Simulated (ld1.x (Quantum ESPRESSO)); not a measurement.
## Cd: RRKJ pseudisation with LDA (PZ), scalar-relativistic reference atom.

The input file (ld1.x (Quantum ESPRESSO) 7.5):

```
&input
   title='Cd', zed=48., rel=1, dft='PZ', iswitch=3,
   config='[Kr] 4d10 5s2 5p0',
   nld=3, rlderiv=3.30, eminld=-3.0, emaxld=5.0, deld=0.02
 /
 &inputp
   pseudotype=2, tm=.false., lloc=2,
   nlcc=.false.,
   file_pseudopw='Cd.UPF', file_wfcaegen='ae.wfc', file_wfcncgen='nc.wfc', file_beta='beta', file_chi='chi'
 /
3
5S  1  0   2.00   0.00  1.75  1.75  0.0
5P  2  1   0.00   0.00  3.05  3.05  0.0
4D  3  2  10.00   0.00  1.30  1.30  0.0
 &test
   configts(1)='4d10 5s2 5p0'
 /
```

Command:

```bash
ld1.x < Cd.in > Cd.out
```

Resulting log (shortened: banner, matrices, multipoles, cross overlaps and the repeated all-electron block are left out):

```
[... start of the log left out ...]
     Ekin =   11629.873110 Ry,    5814.936555 Ha,  158232.484588 eV
     Encl =  -27039.620360 Ry,  -13519.810180 Ha, -367892.776776 eV
     Eh   =    4528.931538 Ry,    2264.465769 Ha,   61619.252685 eV
     Exc  =    -298.403446 Ry,    -149.201723 Ha,   -4059.985710 eV

     normalization and overlap integrals

     s(1S/1S) =  1.000000  <r> =   0.0304  <r2> =    0.0013  r(max) =   0.0198
     s(2S/2S) =  1.000000  <r> =   0.1318  <r2> =    0.0205  r(max) =   0.1112
     s(2P/2P) =  1.000000  <r> =   0.1149  <r2> =    0.0161  r(max) =   0.0888
     s(3S/3S) =  1.000000  <r> =   0.3590  <r2> =    0.1474  r(max) =   0.3259
     s(3P/3P) =  1.000000  <r> =   0.3576  <r2> =    0.1484  r(max) =   0.3178
     s(4S/4S) =  1.000000  <r> =   0.8784  <r2> =    0.8751  r(max) =   0.7916
     s(4P/4P) =  1.000000  <r> =   0.9598  <r2> =    1.0568  r(max) =   0.8427
     s(3D/3D) =  1.000000  <r> =   0.3350  <r2> =    0.1335  r(max) =   0.2668
     s(4D/4D) =  1.000000  <r> =   1.2925  <r2> =    2.0445  r(max) =   0.9790
     s(5S/5S) =  1.000000  <r> =   2.8667  <r2> =    9.5110  r(max) =   2.3194
     s(5P/5P) =  1.000000  <r> =   4.3420  <r2> =   22.6485  r(max) =   3.2505

     ------------------------ End of All-electron run ------------------------

     --------------------- Generating NC pseudopotential ---------------------

      Generating local pot.: lloc=2, matching radius rcloc =   1.3000
     Message from routine compute phi:
     negative determinant

      ld=   0.773568 f2ae -1.044845 faenor  0.118993
           0        1240        1239   99.862974276494711

 %%%%%%%%%%%%%%%%%%%%%%%%%%%%%%%%%%%%%%%%%%%%%%%%%%%%%%%%%%%%%%%%%%%%%%%%%%%%%%
     Error in routine compute_chi (1):
     n is too large
 %%%%%%%%%%%%%%%%%%%%%%%%%%%%%%%%%%%%%%%%%%%%%%%%%%%%%%%%%%%%%%%%%%%%%%%%%%%%%%

     stopping ...
```

The run stopped because the Bessel-function wave could not be built (negative determinant in compute_phi), and the routine for χ then failed on it.

The run took about 0.1 s on one core of a shared server CPU.
